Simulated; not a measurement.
`C#[C][GeH2][Cl]` + `N[Si](F)(F)Cl` → `F[Si](F)(Cl)[NH][GeH2][Cl]` + `C#C`  (ligand exchange at a Ge–C bond)

Isolated molecules relaxed with PBE0-D4/def2-TZVP; ΔE leaves out vibrations. CCSD(T)/CBS adds triple-zeta CCSD(T) − MP2 to the extrapolated MP2 energy (def2 sets, frozen cores). This one scheme is used for every species. DFT in def2-TZVPP. For Ge outer-core shells are correlated without core-valence functions, which leaves a few kJ/mol of doubt a bond. Scalar relativity is left out up to krypton. One conformer a species, not always the lowest.

`C#[C][GeH2][Cl]`:

```xyz
7

C     1.864    0.210   -0.797
C     0.745    0.124   -0.358
Ge   -1.018    0.007    0.315
Cl   -1.047   -1.518    1.831
H     2.855    0.281   -1.182
H    -1.419    1.323    0.982
H    -1.979   -0.429   -0.791
```

`N[Si](F)(F)Cl`:

Cartesian coordinates in Å:
```
N -0.787 -0.699 0.283
Si 0.364 0.476 -0.043
F -0.372 1.790 -0.510
F 1.182 0.765 1.274
Cl 1.731 0.043 -1.481
H -0.554 -1.522 0.814
H -1.563 -0.853 -0.338
```

`F[Si](F)(Cl)[NH][GeH2][Cl]`:

Cartesian coordinates in Å:
```
F -1.507 -2.224 -0.513
Si -0.224 -1.347 -0.788
F 0.905 -2.391 -1.150
Cl -0.536 -0.168 -2.397
N 0.181 -0.404 0.547
Ge 0.387 1.414 0.672
Cl -1.548 2.355 0.752
H 0.161 -0.871 1.444
H 1.098 1.941 -0.571
H 1.082 1.695 2.005
```

`C#C`:

Cartesian coordinates in Å:
```
C -0.527 0.039 -0.280
C 0.527 -0.039 0.280
H -1.465 0.110 -0.779
H 1.465 -0.110 0.779
```

```
                     species  ωB97X-V energy (Eh)
           `C#[C][GeH2][Cl]`          -2614.95006
             `N[Si](F)(F)Cl`          -1005.51191
`F[Si](F)(Cl)[NH][GeH2][Cl]`          -3543.13224
                       `C#C`            -77.33252
```

(1) Work out ΔE.

Largest T1 diagnostic among the species: 0.013.

## Answers

(1) ΔE = (-3543.13224) + (-77.33252) − (-2614.95006) − (-1005.51191) = -0.00279 Eh = -7.3 kJ/mol. CCSD(T)/CBS gives -7.9 kJ/mol.

In def2-TZVPP, CCSD(T) changes the Hartree–Fock value by −4.9 kJ/mol (the triples alone add −0.7 kJ/mol) and MP2 changes it by −3.9 kJ/mol. The D4 term adds −11.0 kJ/mol with B3LYP and −6.3 kJ/mol with PBE0; it sums over pairs of atoms, weighted by their polarisabilities, and B3LYP, whose exchange is more repulsive, gets the larger term.

B3LYP here is the variant with VWN-RPA as its local correlation; programs differ in this.

Wall-clock times of runs on species here (4 to 10 atoms): PBE0-D4/def2-TZVPP single point (4 runs), 0.4 to 8.5 s each on 2 threads, plus one NVIDIA H100 GPU for one of the runs; wB97X-V/def2-TZVPP single point (4 runs), 0.85 to 51 s each on 2 threads, plus one NVIDIA H100 GPU for one of the runs; CCSD(T)/def2-TZVPP single point (4 runs), 1.1 to 31 s each on 2 threads, plus one NVIDIA H100 GPU for 2 of the runs; PBE0-D4/def2-TZVP relaxation (4 runs), 2.4 s to 1.7 min each on 2 threads, plus one NVIDIA H100 GPU for one of the runs; PBE0-D4/def2-TZVP vibrational analysis (2 runs), 6 to 50 s each on 2 threads. The processor was AMD EPYC 7R13 (where recorded). Some hosts and some GPUs were shared, so the times are rough. The program was a development build.
